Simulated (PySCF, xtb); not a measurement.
Se(OMe)(SeH) (CH₄OSe₂), SMILES [SeH][Se]OC.

The structure is a stationary point at ωB97X-D3(BJ)/def2-SVP. One conformer was computed; it need not be the lowest.

Level of theory: PySCF with C-PCM-M06-2X/def2-SVP.

The values are the electrostatic part of the solvation free energy, E(continuum) − E(gas) at the gas-phase geometry, in a cavity of scaled van der Waals radii (PySCF's table); cavitation and dispersion terms are not included. In vacuum the orbital gap is 7.63 eV. The dipole moment in vacuum is 2.12 D.

### Question
Estimate the values in water (ε = 78.36), toluene (ε = 2.37), N,N-dimethylformamide (ε = 37.22). (Estimate from the structure and the level; the computed values follow.)

### Answer

| solvent | ε | ΔG(elec) (kcal/mol) | dipole (D) | gap (eV) |
|---|---|---|---|---|
| water | 78.36 | -3.9 | 2.90 | 7.72 |
| toluene | 2.37 | -2.1 | 2.52 | 7.68 |
| N,N-dimethylformamide | 37.22 | -3.8 | 2.89 | 7.71 |

For comparison, GFN2-xTB/ALPB(water) (xtb, at the GFN2-xTB geometry, all terms of that model) gives -1.5 kcal/mol.
